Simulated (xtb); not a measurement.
H$_{2}$Al$_{2}$Cl$_{4}$, singlet, geometry from GFN2-xTB (such geometries of metal compounds can be far from the true shape); GFN2-xTB with GBSA(acetonitrile) in xtb.

Input for xtb:
```
$ xtb mol.xyz --gfn 2 --gbsa acetonitrile --json

# file mol.xyz
8

Al     1.33269226     0.01095824     0.00037861
Al    -1.33269226    -0.01095824    -0.00037861
H     -0.00976313     1.18733174     0.00045250
Cl     2.13067641     0.01681745     1.84346011
Cl     2.13171188     0.01823062    -1.84224920
H      0.00976313    -1.18733174    -0.00045250
Cl    -2.13171188    -0.01823062     1.84224920
Cl    -2.13067641    -0.01681745    -1.84346011
```

Problem. Write the output that xtb gives for this input, abridged.

Solution. 
```
   ID    Z sym.   atoms
    1   13 Al     1, 2
    2    1 H      3, 6
    3   17 Cl     4, 5, 7, 8

           -------------------------------------------------
          |                Calculation Setup                |
           -------------------------------------------------

molecular fragmentation (1/2 indicates fragments):
11111112
# atoms in fragment 1/2:     7     1
 fragment masses (1/2) :      162.34       35.45
CMA distance (Bohr)    :   6.487
constraining FC (au)   :  0.0500

           -------------------------------------------------
          |                 G F N 2 - x T B                 |
           -------------------------------------------------

      * Solvation model:               GBSA
        Solvent                        acetonitrile
        Parameter file                 internal GFN2-xTB/GBSA
        Dielectric constant                3.7500E+01
        Reference state                gsolv [1 M gas/solution]
        Free energy shift                  2.0473E-03 Eh       1.2847E+00 kcal/mol
        Temperature                        2.9815E+02 K
        Density                            7.8600E-01 kg/L
        Solvent mass                       4.1050E+01 g/mol
        Interaction kernel             Still
        Born radius scaling (c1)           1.5800E+00
        Born radii integrator          GBOBC
        Born offset                        1.3788E-02 a0       2.6056E-02 AA
        H-bond correction              true
        Ion screening                  false
        Surface tension                    1.0000E-05 Eh       1.5569E+01 dyn/cm
        Grid points                               230 per atom

          ...................................................
          :                      SETUP                      :
          :.................................................:
          :  # basis functions                  62          :
          :  # atomic orbitals                  56          :
          :  # shells                           20          :
          :  # electrons                        36          :
          :  max. iterations                   250          :
          :  Hamiltonian                  GFN2-xTB          :
          :  restarted?                      false          :
          :  GBSA solvation                   true          :
          :  PC potential                    false          :
          :  electronic temp.          300.0000000     K    :
[...]
         :: total energy             -21.688525368205 Eh    ::
[...]
     1  13 Al       3.832     0.327    94.289    19.787
     2  13 Al       3.832     0.327    94.289    19.787
     3   1 H        1.421    -0.088     5.118     3.532
     4  17 Cl       0.769    -0.120   102.711    15.503
     5  17 Cl       0.769    -0.120   102.711    15.503
     6   1 H        1.421    -0.088     5.118     3.532
     7  17 Cl       0.769    -0.120   102.711    15.503
     8  17 Cl       0.769    -0.120   102.711    15.503

 Mol. C6AA /au·bohr⁶  :       4074.673780
 Mol. C8AA /au·bohr⁸  :     213690.137560
 Mol. α(0) /au        :        108.648420

Wiberg/Mayer (AO) data.
largest (>0.10) Wiberg bond orders for each atom

 ---------------------------------------------------------------------------
     #   Z sym  total        # sym  WBO       # sym  WBO       # sym  WBO
 ---------------------------------------------------------------------------
     1  13 Al   3.984 --     4 Cl   1.355     5 Cl   1.355     6 H    0.448
                             3 H    0.448     2 Al   0.264
     2  13 Al   3.984 --     8 Cl   1.355     7 Cl   1.355     3 H    0.448
                             6 H    0.448     1 Al   0.264
     3   1 H    0.992 --     2 Al   0.448     1 Al   0.448
     4  17 Cl   1.508 --     1 Al   1.355
     5  17 Cl   1.508 --     1 Al   1.355
     6   1 H    0.992 --     1 Al   0.448     2 Al   0.448
     7  17 Cl   1.508 --     2 Al   1.355
     8  17 Cl   1.508 --     2 Al   1.355
 ---------------------------------------------------------------------------

Topologies differ in total number of bonds
Writing topology from bond orders to xtbtopo.mol

molecular dipole:
                 x           y           z       tot (Debye)
 q only:       -0.000      -0.000      -0.000
   full:       -0.000      -0.000      -0.000       0.000
molecular quadrupole (traceless):
                xx          xy          yy          xz          yz          zz
 q only:       -0.270      -0.034       3.825       0.001       0.003      -3.555
  q+dip:       -0.877      -0.024       2.014       0.000       0.001      -1.137
   full:       -0.955      -0.048       4.864       0.001       0.003      -3.909

           -------------------------------------------------
          | TOTAL ENERGY              -21.688525368205 Eh   |
          | GRADIENT NORM               0.001781889110 Eh/α |
          | HOMO-LUMO GAP               4.554133261092 eV   |
           -------------------------------------------------

normal termination of xtb
```
